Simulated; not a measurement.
Consider the redistribution: `F[CH2][ZnH]` + `B[SiH2]COC` → `CO[CH2][ZnH]` + `B[SiH2]CF`.

Gas-phase electronic energies from the program, PBE0-D4/def2-TZVP geometries. CCSD(T)/CBS adds triple-zeta CCSD(T) − MP2 to the extrapolated MP2 energy (def2 sets, frozen cores). DFT in def2-TZVPP. B3LYP here is the variant with VWN-RPA as its local correlation; programs differ in this. Scalar relativity is left out up to krypton. Each species was taken in one conformer, which may not be the lowest.

`F[CH2][ZnH]`:

Cartesian coordinates in Å:
```
F -0.520 0.609 -1.514
C 0.400 0.213 -0.532
Zn -0.583 -0.422 1.055
H 1.041 1.075 -0.317
H 1.038 -0.560 -0.974
H -1.376 -0.914 2.282
```

`B[SiH2]COC`:

Z-matrix (Å, degrees):
```
Si
C 1 1.891
B 1 2.010 2 112.9
H 1 1.492 2 109.5 3 121.2
H 1 1.493 2 109.5 3 -121.1
O 2 1.406 1 110.0 3 180.0
H 2 1.103 1 109.4 3 57.9
H 2 1.103 1 109.4 3 -57.9
H 3 1.197 1 123.5 2 -0.1
H 3 1.197 1 119.6 2 179.9
C 6 1.401 2 112.6 1 -180.0
H 11 1.099 6 111.4 2 60.5
H 11 1.099 6 111.4 2 -60.5
H 11 1.091 6 107.7 2 -180.0
```

`CO[CH2][ZnH]`:

Cartesian coordinates in Å:
```
C 1.152 -0.512 -1.041
O 0.332 0.454 -0.445
C -0.518 -0.095 0.547
Zn -1.591 1.379 1.276
H 1.772 -0.013 -1.787
H 1.804 -0.997 -0.300
H 0.556 -1.293 -1.535
H 0.078 -0.588 1.332
H -1.156 -0.881 0.111
H -2.428 2.546 1.841
```

`B[SiH2]CF`:

Z-matrix (Å, degrees):
```
Si
C 1 1.898
B 1 2.011 2 112.6
H 1 1.492 2 109.0 3 -121.1
H 1 1.491 2 109.1 3 121.5
F 2 1.391 1 111.4 3 179.9
H 2 1.096 1 110.9 3 59.5
H 2 1.096 1 110.9 3 -59.7
H 3 1.196 1 119.4 2 179.4
H 3 1.196 1 123.5 2 -0.7
```

| level | ΔE (kJ/mol) | difference from CCSD(T)/CBS |
| --- | --- | --- |
| PBE-D4 | 1.2 | 0.9 |
| r2SCAN-D4 | 1.0 | 0.7 |
| PBE0-D4 | 0.9 | 0.6 |
| B3LYP-D4 | 1.4 | 1.1 |
| ωB97X-V | 1.0 | 0.7 |
| ωB97M-V | 1.0 | 0.7 |
| B2PLYP | 0.1 | -0.2 |
| PBE | 0.7 | 0.4 |
| r2SCAN | 0.7 | 0.4 |
| PBE0 | 0.4 | 0.1 |
| B3LYP | 0.7 | 0.4 |
| HF/def2-TZVPP | 1.4 | 1.1 |
| MP2/def2-TZVPP | -1.3 | -1.6 |
| SCS-MP2/def2-TZVPP | -0.8 | -1.1 |
| CCSD/def2-TZVPP | -0.2 | -0.5 |
| CCSD(T)/def2-TZVPP | -0.4 | -0.7 |
| HF/def2-QZVPP | 1.5 | 1.2 |
| MP2/def2-QZVPP | -0.9 | -1.2 |
| SCS-MP2/def2-QZVPP | -0.4 | -0.7 |
| HF/CBS(def2) | 1.5 | 1.2 |
| MP2/CBS(def2) | -0.6 | -0.9 |
| CCSD/CBS(def2) | 0.6 | 0.3 |
| CCSD(T)/CBS | 0.3 | 0 |

Largest T1 diagnostic among the species: 0.014.

Wall-clock times of runs on species here (6 to 14 atoms): PBE-D4/def2-TZVPP single point (4 runs), 1.9 to 3.2 s each; B3LYP-D4/def2-TZVPP single point (4 runs), 3.4 to 6 s each; wB97X-V/def2-TZVPP single point (4 runs), 6 to 9.5 s each; wB97M-V/def2-TZVPP single point (4 runs), 9 to 14 s each; PBE0-D4/def2-TZVP relaxation (4 runs), 21 to 72 s each; CCSD(T)/def2-TZVPP single point (2 runs), 93 s to 4.7 min each. They ran on 2 to 4 threads of various Arm Neoverse and Intel Xeon processors. The hosts were shared, and the program was a development build.
